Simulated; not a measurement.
Several starts with the same atoms were relaxed. [H7OSi2]+, drawn as [SiH3][OH+][SiH3]. Multiplicity 1 throughout.

Each start was first relaxed at a cheaper level, as named. Atoms are numbered as in the pre-relaxed start A:

```xyz
10

Si     1.5616    -0.3272     0.4342
O      0.0363    -0.2489    -0.5411
Si    -1.5728     0.4833    -0.1372
H      2.6058    -0.2501    -0.6136
H      1.4000     0.8734     1.2853
H      1.4836    -1.6210     1.1520
H      0.0511    -0.7626    -1.3738
H     -2.2511    -0.5371     0.6960
H     -2.1501     0.6812    -1.4870
H     -1.1641     1.7089     0.5851
```
Charge +1, spin multiplicity 1.

Calculation: frozen-core MP2/def2-TZVP, restricted as run.

```tsv
	start	first stationary point	final structure	point group; torsions Si1-O2-Si3-H8, H4-Si1-O2-Si3 (°)	ΔE (kcal/mol)
A	reference geometry (rough xTB geometry); pre-relaxed with PBE/def2-TZVP	minimum	same bonds	Cs; -60, -120	0.0
B	torsions set: Si1-O2-Si3-H8 = 0 deg, H4-Si1-O2-Si3 = 90 deg; pre-relaxed with PBE/def2-TZVP	minimum	same bonds	Cs; 0, 60	0.0
C	torsions set: Si1-O2-Si3-H8 = 0 deg, H4-Si1-O2-Si3 = 0 deg; pre-relaxed with PBE/def2-TZVP	minimum	same bonds	Cs; -60, 0	0.0
D	flat 2D drawing taken as the geometry; pre-relaxed with PBE/def2-TZVP	saddle of order 2 (C2v; mode on H; against the end: O–Si 1.94 against 1.79/1.80 Å; sorted bond angles differing by up to 75°)	same bonds	C1; -62, 122	0.0
```

A symmetric start tends to keep its symmetry and may stop on a saddle point; such points were followed down their imaginary modes. ΔE is the electronic energy of the final structure above the lowest one found. Bonds are judged by distance (1.2 times the sum of covalent radii, 1.32 for bridging hydrogen, 1.5 where pieces are held stiffly; atoms across a flat four-ring of two O, N, S or halogen bridges, and doubly bridged s-block atoms, are not joined). These are local relaxations, not a global search.
